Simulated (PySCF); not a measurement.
PySCF job for B(Br)(vinyl)(OH) (C₂H₄BBrO), SMILES BrB(C=C)O, PBE/def2-TZVP. Geometry: B3LYP-D3(BJ)/def2-SVP. This is a generated structure with no PubChem entry under its InChIKey; it may be hypothetical. Other conformers were not sampled.

```python
import numpy as np
from pyscf import gto, scf, dft, lo
from pyscf.data import radii
from pyscf.prop.polarizability import rks as pol

mol = gto.M(
    atom='''
    B    -0.31866082    0.56905000   -0.00000000
    Br    0.19200884   -1.32301165   -0.00000000
    C     0.78277459    1.65983009    0.00000000
    C     0.48131145    2.96884759    0.00000000
    H     1.83632229    1.36056046   -0.00000000
    H     1.25178940    3.74737205   -0.00000001
    H    -0.55948579    3.30957968   -0.00000001
    O    -1.62726777    0.89241451    0.00000000
    H    -2.22200526    0.13126341    0.00000000
    ''',
    basis='def2-TZVP',
    charge=0,
    spin=0,
    symmetry=True,
    max_memory=1600,
    verbose=4,
)
mf = dft.RKS(mol, xc='pbe').density_fit(auxbasis='def2-universal-jkfit')
mf.grids.level = 3
mf.conv_tol = 1e-10
mf.max_cycle = 100
mf.kernel()
mf.analyze()

# [left out here: the lines that compute and print the populations, bond orders and multipoles]
```

It prints:

```
[...]
MO #136 (A' #94), energy= 2.43341799733379 occ= 0
MO #137 (A' #95), energy= 2.45289989339732 occ= 0
MO #138 (A' #96), energy= 2.51631336976348 occ= 0
MO #139 (A' #97), energy= 2.53818102361221 occ= 0
MO #140 (A" #43), energy= 2.53851826942142 occ= 0
MO #141 (A' #98), energy= 2.60200214210458 occ= 0
MO #142 (A' #99), energy= 2.65698787547804 occ= 0
MO #143 (A' #100), energy= 2.72567155926618 occ= 0
MO #144 (A' #101), energy= 2.74722019856489 occ= 0
MO #145 (A" #44), energy= 2.78479299420093 occ= 0
MO #146 (A' #102), energy= 2.78943799842764 occ= 0
MO #147 (A" #45), energy= 2.84216445235242 occ= 0
MO #148 (A' #103), energy= 2.85336642662594 occ= 0
MO #149 (A' #104), energy= 2.90742122703111 occ= 0
MO #150 (A" #46), energy= 2.96468544676224 occ= 0
MO #151 (A' #105), energy= 3.0113621695502 occ= 0
MO #152 (A" #47), energy= 3.03825939020306 occ= 0
MO #153 (A" #48), energy= 3.05716023986748 occ= 0
MO #154 (A' #106), energy= 3.11880464356922 occ= 0
MO #155 (A' #107), energy= 3.15462615741944 occ= 0
MO #156 (A" #49), energy= 3.16707374110368 occ= 0
MO #157 (A' #108), energy= 3.24735435309853 occ= 0
MO #158 (A' #109), energy= 3.31467802558091 occ= 0
MO #159 (A" #50), energy= 3.36499050656334 occ= 0
MO #160 (A' #110), energy= 3.42114589909442 occ= 0
MO #161 (A' #111), energy= 3.43198671950516 occ= 0
MO #162 (A" #51), energy= 3.44764309163764 occ= 0
MO #163 (A' #112), energy= 3.54297710530025 occ= 0
MO #164 (A' #113), energy= 3.67719238936003 occ= 0
MO #165 (A" #52), energy= 3.70037642967653 occ= 0
MO #166 (A' #114), energy= 3.76327076180252 occ= 0
MO #167 (A" #53), energy= 3.89939527828158 occ= 0
MO #168 (A' #115), energy= 3.91820858208296 occ= 0
MO #169 (A' #116), energy= 3.93261560532881 occ= 0
MO #170 (A" #54), energy= 4.00407026183051 occ= 0
MO #171 (A' #117), energy= 4.01444730951758 occ= 0
MO #172 (A' #118), energy= 4.07263956750794 occ= 0
MO #173 (A' #119), energy= 4.18021375849542 occ= 0
MO #174 (A' #120), energy= 4.22684864764209 occ= 0
MO #175 (A" #55), energy= 4.24906125316709 occ= 0
MO #176 (A' #121), energy= 4.47572330985802 occ= 0
MO #177 (A' #122), energy= 4.55594637567866 occ= 0
MO #178 (A' #123), energy= 4.59970509646625 occ= 0
MO #179 (A' #124), energy= 4.7558915039434 occ= 0
MO #180 (A" #56), energy= 5.10476971932512 occ= 0
MO #181 (A' #125), energy= 5.21493266913492 occ= 0
MO #182 (A" #57), energy= 5.34021625637504 occ= 0
MO #183 (A" #58), energy= 5.42270533162688 occ= 0
MO #184 (A' #126), energy= 5.53303211418253 occ= 0
MO #185 (A' #127), energy= 5.79845128940768 occ= 0
MO #186 (A' #128), energy= 6.16165772405176 occ= 0
MO #187 (A" #59), energy= 6.27226651869325 occ= 0
MO #188 (A' #129), energy= 6.52532871420185 occ= 0
MO #189 (A" #60), energy= 6.53893141793595 occ= 0
MO #190 (A' #130), energy= 6.7367090776098 occ= 0
MO #191 (A' #131), energy= 7.03495656817197 occ= 0
MO #192 (A' #132), energy= 7.39299117579531 occ= 0
MO #193 (A' #133), energy= 14.7424145767555 occ= 0
MO #194 (A' #134), energy= 21.8840657128818 occ= 0
MO #195 (A' #135), energy= 22.373867826788 occ= 0
MO #196 (A' #136), energy= 43.10009548261 occ= 0
 ** Mulliken pop on meta-lowdin orthogonal AOs  **
 ** Mulliken pop  **
pop of  0 B 1s            1.99958
pop of  0 B 2s            0.76355
pop of  0 B 3s            0.00577
pop of  0 B 4s            0.00045
pop of  0 B 5s            0.00079
pop of  0 B 2px           0.71205
pop of  0 B 2py           0.72189
pop of  0 B 2pz           0.51231
pop of  0 B 3px           0.01128
pop of  0 B 3py           0.01117
pop of  0 B 3pz           0.00158
pop of  0 B 4px           0.00258
pop of  0 B 4py           0.00088
pop of  0 B 4pz           0.00022
pop of  0 B 3dxy          0.00307
pop of  0 B 3dyz          0.00252
pop of  0 B 3dz^2         0.00173
pop of  0 B 3dxz          0.00311
pop of  0 B 3dx2-y2       0.00210
pop of  0 B 4dxy          0.00054
pop of  0 B 4dyz          0.00016
pop of  0 B 4dz^2         0.00009
pop of  0 B 4dxz          0.00011
pop of  0 B 4dx2-y2       0.00088
pop of  0 B 4f-3          0.00059
pop of  0 B 4f-2          0.00011
pop of  0 B 4f-1          0.00075
pop of  0 B 4f+0          0.00064
pop of  0 B 4f+1          0.00094
pop of  0 B 4f+2          0.00008
pop of  0 B 4f+3          0.00066
pop of  1 Br 1s           1.99997
pop of  1 Br 2s           1.99923
pop of  1 Br 3s           1.99836
pop of  1 Br 4s           1.89140
pop of  1 Br 5s           0.00316
pop of  1 Br 6s           0.00184
pop of  1 Br 2px          1.99998
pop of  1 Br 2py          1.99998
pop of  1 Br 2pz          1.99998
pop of  1 Br 3px          1.99974
pop of  1 Br 3py          1.99966
pop of  1 Br 3pz          1.99973
pop of  1 Br 4px          1.91404
pop of  1 Br 4py          1.45074
pop of  1 Br 4pz          1.85579
pop of  1 Br 5px          0.00250
pop of  1 Br 5py          0.00307
pop of  1 Br 5pz          0.00083
pop of  1 Br 6px          0.00019
pop of  1 Br 6py          0.00027
pop of  1 Br 6pz          0.00018
pop of  1 Br 3dxy         1.99986
pop of  1 Br 3dyz         1.99987
pop of  1 Br 3dz^2        1.99988
pop of  1 Br 3dxz         1.99989
pop of  1 Br 3dx2-y2      1.99985
pop of  1 Br 4dxy         0.00221
pop of  1 Br 4dyz         0.00166
pop of  1 Br 4dz^2        0.00163
pop of  1 Br 4dxz         0.00044
pop of  1 Br 4dx2-y2      0.00395
pop of  1 Br 5dxy         0.00038
pop of  1 Br 5dyz         0.00011
pop of  1 Br 5dz^2        0.00006
pop of  1 Br 5dxz         0.00007
pop of  1 Br 5dx2-y2      0.00017
pop of  1 Br 6dxy         0.00002
pop of  1 Br 6dyz         0.00001
pop of  1 Br 6dz^2        0.00001
pop of  1 Br 6dxz         0.00001
pop of  1 Br 6dx2-y2      0.00001
pop of  1 Br 4f-3         0.00037
pop of  1 Br 4f-2         0.00006
pop of  1 Br 4f-1         0.00024
pop of  1 Br 4f+0         0.00009
pop of  1 Br 4f+1         0.00003
pop of  1 Br 4f+2         0.00013
pop of  1 Br 4f+3         0.00034
pop of  2 C 1s            1.99985
pop of  2 C 2s            1.00727
pop of  2 C 3s            0.00356
pop of  2 C 4s            0.00059
pop of  2 C 5s            0.00006
pop of  2 C 2px           1.13136
pop of  2 C 2py           1.08387
pop of  2 C 2pz           0.96934
pop of  2 C 3px           0.00325
pop of  2 C 3py           0.00474
pop of  2 C 3pz           0.00160
pop of  2 C 4px           0.00062
pop of  2 C 4py           0.00100
pop of  2 C 4pz           0.00017
pop of  2 C 3dxy          0.00087
pop of  2 C 3dyz          0.00034
pop of  2 C 3dz^2         0.00204
pop of  2 C 3dxz          0.00013
pop of  2 C 3dx2-y2       0.00108
pop of  2 C 4dxy          0.00035
pop of  2 C 4dyz          0.00013
pop of  2 C 4dz^2         0.00013
pop of  2 C 4dxz          0.00004
pop of  2 C 4dx2-y2       0.00056
pop of  2 C 4f-3          0.00070
pop of  2 C 4f-2          0.00002
pop of  2 C 4f-1          0.00042
pop of  2 C 4f+0          0.00024
pop of  2 C 4f+1          0.00043
pop of  2 C 4f+2          0.00002
pop of  2 C 4f+3          0.00056
pop of  3 C 1s            1.99985
pop of  3 C 2s            1.03860
pop of  3 C 3s            0.00358
pop of  3 C 4s            0.00057
pop of  3 C 5s            0.00005
pop of  3 C 2px           1.12277
pop of  3 C 2py           1.08450
pop of  3 C 2pz           0.91493
pop of  3 C 3px           0.00405
pop of  3 C 3py           0.00515
pop of  3 C 3pz           0.00150
pop of  3 C 4px           0.00036
pop of  3 C 4py           0.00102
pop of  3 C 4pz           0.00042
pop of  3 C 3dxy          0.00103
pop of  3 C 3dyz          0.00039
pop of  3 C 3dz^2         0.00191
pop of  3 C 3dxz          0.00004
pop of  3 C 3dx2-y2       0.00169
pop of  3 C 4dxy          0.00056
pop of  3 C 4dyz          0.00008
pop of  3 C 4dz^2         0.00005
pop of  3 C 4dxz          0.00001
pop of  3 C 4dx2-y2       0.00010
pop of  3 C 4f-3          0.00065
pop of  3 C 4f-2          0.00000
pop of  3 C 4f-1          0.00045
pop of  3 C 4f+0          0.00017
pop of  3 C 4f+1          0.00042
pop of  3 C 4f+2          0.00000
pop of  3 C 4f+3          0.00052
pop of  4 H 1s            0.86237
pop of  4 H 2s            0.00485
pop of  4 H 3s            0.00265
pop of  4 H 2px           0.00061
pop of  4 H 2py           0.00010
pop of  4 H 2pz           0.00017
pop of  5 H 1s            0.86518
pop of  5 H 2s            0.00495
pop of  5 H 3s            0.00271
pop of  5 H 2px           0.00038
pop of  5 H 2py           0.00037
pop of  5 H 2pz           0.00019
pop of  6 H 1s            0.86193
pop of  6 H 2s            0.00524
pop of  6 H 3s            0.00284
pop of  6 H 2px           0.00069
pop of  6 H 2py           0.00011
pop of  6 H 2pz           0.00018
pop of  7 O 1s            1.99993
pop of  7 O 2s            1.56363
pop of  7 O 3s            0.00295
pop of  7 O 4s            0.00101
pop of  7 O 5s            0.00004
pop of  7 O 2px           1.47793
pop of  7 O 2py           1.65574
pop of  7 O 2pz           1.72493
pop of  7 O 3px           0.00486
pop of  7 O 3py           0.00346
pop of  7 O 3pz           0.00134
pop of  7 O 4px           0.00012
pop of  7 O 4py           0.00044
pop of  7 O 4pz           0.00015
pop of  7 O 3dxy          0.00288
pop of  7 O 3dyz          0.00166
pop of  7 O 3dz^2         0.00303
pop of  7 O 3dxz          0.00042
pop of  7 O 3dx2-y2       0.00275
pop of  7 O 4dxy          0.00013
pop of  7 O 4dyz          0.00011
pop of  7 O 4dz^2         0.00037
pop of  7 O 4dxz          0.00002
pop of  7 O 4dx2-y2       0.00023
pop of  7 O 4f-3          0.00022
pop of  7 O 4f-2          0.00001
pop of  7 O 4f-1          0.00021
pop of  7 O 4f+0          0.00013
pop of  7 O 4f+1          0.00024
pop of  7 O 4f+2          0.00003
pop of  7 O 4f+3          0.00047
pop of  8 H 1s            0.62259
pop of  8 H 2s            0.00775
pop of  8 H 3s            0.00661
pop of  8 H 2px           0.00075
pop of  8 H 2py           0.00100
pop of  8 H 2pz           0.00139
 [note: PySCF takes these on meta-Lowdin orbitals]
 ** Mulliken atomic charges  **
charge of    0B =      0.23783
charge of    1Br =     -0.13201
charge of    2C =     -0.21537
charge of    3C =     -0.18540
charge of    4H =      0.12925
charge of    5H =      0.12622
charge of    6H =      0.12901
charge of    7O =     -0.44946
charge of    8H =      0.35992
Dipole moment(X, Y, Z, Debye): -0.68743,  0.81780, -0.00000
Mulliken charges [ 0.1905 -0.1474 -0.2107 -0.1768  0.1072  0.1245  0.1354 -0.3447  0.322 ] spin [0. 0. 0. 0. 0. 0. 0. 0. 0.]
lowdin charges [-1.0517  0.4512 -0.145  -0.1281  0.1587  0.1249  0.1346  0.2419  0.2134] spin [0. 0. 0. 0. 0. 0. 0. 0. 0.]
meta_lowdin charges [ 0.2378 -0.132  -0.2154 -0.1854  0.1293  0.1262  0.129  -0.4495  0.3599] spin [0. 0. 0. 0. 0. 0. 0. 0. 0.]
IAO charges [ 0.2558 -0.0954 -0.2854 -0.2395  0.1603  0.1557  0.1576 -0.4877  0.3787] spin [0. 0. 0. 0. 0. 0. 0. 0. 0.]
bond order B1-Br2: Mayer 1.207, Wiberg (Lowdin) 1.938
bond order B1-C3: Mayer 1.086, Wiberg (Lowdin) 1.256
bond order Br2-C3: Mayer -0.005, Wiberg (Lowdin) 0.130
bond order B1-C4: Mayer 0.083, Wiberg (Lowdin) 0.360
bond order C3-C4: Mayer 1.856, Wiberg (Lowdin) 2.082
bond order B1-H5: Mayer 0.012, Wiberg (Lowdin) 0.108
bond order C3-H5: Mayer 0.937, Wiberg (Lowdin) 0.802
bond order C4-H5: Mayer 0.000, Wiberg (Lowdin) 0.110
bond order C3-H6: Mayer 0.009, Wiberg (Lowdin) 0.114
bond order C4-H6: Mayer 0.945, Wiberg (Lowdin) 0.892
bond order C3-H7: Mayer 0.009, Wiberg (Lowdin) 0.109
bond order C4-H7: Mayer 0.941, Wiberg (Lowdin) 0.879
bond order B1-O8: Mayer 1.428, Wiberg (Lowdin) 2.048
bond order Br2-O8: Mayer 0.032, Wiberg (Lowdin) 0.129
bond order C3-O8: Mayer -0.016, Wiberg (Lowdin) 0.111
bond order B1-H9: Mayer 0.029, Wiberg (Lowdin) 0.153
bond order O8-H9: Mayer 0.859, Wiberg (Lowdin) 0.929
dipole / D [-0.6874  0.8178 -0.    ] traceless quadrupole (Buckingham) / D A [[ 3.9541  4.2135 -0.    ]
 [ 4.2135  0.7468 -0.    ]
 [-0.     -0.     -4.7009]]
ESP charges [ 0.1833 -0.1621 -0.0562 -0.3276  0.0934  0.1557  0.1758 -0.4487  0.3865]
Isotropic polarizability 64.4528265398
Polarizability anisotropy 44.2158029365
```

The calculation finished and met its thresholds.
